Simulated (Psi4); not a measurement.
H3Si2, charge +1, singlet, geometry from GFN2-xTB (a state made from the parent by changing its charge). Base run: B3LYP/6-31G run with Psi4.

Geometry (Å):
```xyz
5

Si     1.0705    -0.6245     0.0413
Si    -0.9457     0.4975    -0.0288
H      2.0258     0.5175    -0.1152
H     -1.7377     1.7472    -0.1245
H     -2.0357    -0.4866     0.0644
```
Charge +1, spin multiplicity 1.
All else is at Psi4's defaults (density fitting, Cartesian functions).

Variants of this job, named by their change:

```
change                                                             basis functions      E (Eh)
-----------------------------------------------------------------  ---------------  ----------
base                                                                            32  -580.32832
basis = cc-pVDZ-DK; relativity = none (with scf_type pk)                        51  -580.17521
basis = cc-pVTZ-DK; relativity = none (with scf_type pk)                       110  -580.17184
basis = cc-pVTZ-DK; relativity = spin-free X2C (with scf_type pk)              110  -581.65079
basis = cc-pVDZ-DK; relativity = spin-free X2C (with scf_type pk)               51  -581.62256
```

Total energies compare only within one method and basis.

Basis sets contracted for a relativistic Hamiltonian are a mismatch without it, so the rows without relativity aren't non-relativistic limits. No row has spin-orbit coupling; sets with core potentials leave out the core electrons.
